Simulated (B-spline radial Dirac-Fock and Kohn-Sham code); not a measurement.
# Binding energies of Fm⁶⁰⁺ at several levels of theory

System: the Fm⁶⁰⁺ ion in the configuration [Kr] 4d4.

The density-functional columns are spherical, spin-unpolarised Dirac-Kohn-Sham results without Breit or QED terms: −ε is minus the orbital energy of the initial state and ΔSCF the difference of two total energies. The reference in the last column comes from ΔSCF Dirac-Fock with Breit, self-energy and vacuum polarisation, finite nucleus, configuration average. All numbers are from a B-spline atomic structure program, in eV; a selection of levels is shown. The Kohn-Sham columns are given as differences from the reference. For the 1s level of heavy atoms much of the gap between ΔSCF and the reference is the Breit and QED part, -994.7 eV here; for other levels the error of the functional can be larger.

```
level  LDA −ε − DF  LDA ΔSCF − DF  Dirac-Fock
   1s        +72.1        +1002.1    145430.4
   2s       -217.4           -4.9     31081.5
2p1/2       -125.9         +144.7     30143.5
2p3/2       -190.7          +16.4     24361.8
   3s       -148.4          -62.9     10589.6
3p1/2       -117.5          -26.0     10173.0
3p3/2       -118.4          -38.9      8759.9
3d3/2        -87.1           +5.2      8134.9
3d5/2        -91.2           -2.7      7864.4
   4s        -63.0          -18.4      4926.4
4p1/2        -40.4           +5.1      4728.8
4p3/2        -44.6           -3.5      4260.4
   4d        -36.4           +6.0      3932.6
```

Values without a named source are computed, but for edge energies of neutral atoms, which are taken from tables.
